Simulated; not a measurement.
Reactions of `B[C]1([AlH2])CC1`.

Computed with an electronic-structure code on PBE0-D4/def2-TZVP structures; ΔE is electronic, products minus reactants. CCSD(T)/CBS is the MP2 limit (def2-TZVPP, def2-QZVPP) plus CCSD(T) − MP2 in def2-TZVPP, frozen cores. This one scheme is used for every species. Functionals use def2-TZVPP. For Ga, Se outer-core shells are correlated without core-valence functions, which leaves a few kJ/mol of doubt a bond. Scalar relativity is left out up to krypton. One conformer a species, not always the lowest.

| reaction | CCSD(T)/CBS(def2) (kJ/mol) |
| --- | --- |
| `B[C]1([AlH2])CC1` + `N=C[SeH]` → `[AlH2]/[N]=C\[SeH]` + `BC1CC1` | -96 |
| `B[C]1([AlH2])CC1` + `C=NO` → `BN=C` + `O[C]1([AlH2])CC1` | -165 |
| `B[C]1([AlH2])CC1` + `C[Si](N)(O)[SiH3]` → `N[Si](O)([AlH2])[SiH3]` + `BC1(C)CC1` | ? |
| `B[C]1([AlH2])CC1` + `C=C(N)O` → `C=[C](N)[AlH2]` + `BC1(O)CC1` | ? |
| `B[C]1([AlH2])CC1` + `OC1=NC[SiH2]1` → `OC1=NC[SiH]1[AlH2]` + `BC1CC1` | -3 |
| `B[C]1([AlH2])CC1` + `CC(O)O` → `CC(O)[O][AlH2]` + `BC1CC1` | -133 |
| `B[C]1([AlH2])CC1` + `[OH][GaH2]` → `[AlH2][O][GaH2]` + `BC1CC1` | ? |
| `B[C]1([AlH2])CC1` + H–F → `[F][AlH2]` + `BC1CC1` | -186 |
| `B[C]1([AlH2])CC1` + H₂ → `BC1CC1` + `[AlH3]` | -13 |
| `B[C]1([AlH2])CC1` + `NC(O)=S` → `NC(=S)[O][AlH2]` + `BC1CC1` | -107 |

Question: Fill in the missing values. (Estimate.)

Answer: the program gave: `B[C]1([AlH2])CC1` + `C[Si](N)(O)[SiH3]` → `N[Si](O)([AlH2])[SiH3]` + `BC1(C)CC1`: +59.7 kJ/mol; `B[C]1([AlH2])CC1` + `C=C(N)O` → `C=[C](N)[AlH2]` + `BC1(O)CC1`: +34.2 kJ/mol; `B[C]1([AlH2])CC1` + `[OH][GaH2]` → `[AlH2][O][GaH2]` + `BC1CC1`: -150.9 kJ/mol.

Largest T1 diagnostic: 0.017, for `NC(=S)[O][AlH2]`.

Wall-clock times of runs on species here (2 to 14 atoms): PBE0-D4/def2-TZVPP single point (25 runs), 0.05 to 4.7 s each on 2 to 4 threads, plus one NVIDIA H100 GPU for one of the runs; CCSD(T)/def2-TZVPP single point (25 runs), 0.1 s to 3.4 min each on 2 to 4 threads, plus one NVIDIA H100 GPU for one of the runs. They ran on various AMD EPYC, Arm Neoverse and Intel Xeon processors (where recorded). Some hosts and some GPUs were shared with other jobs. The program was a development build.
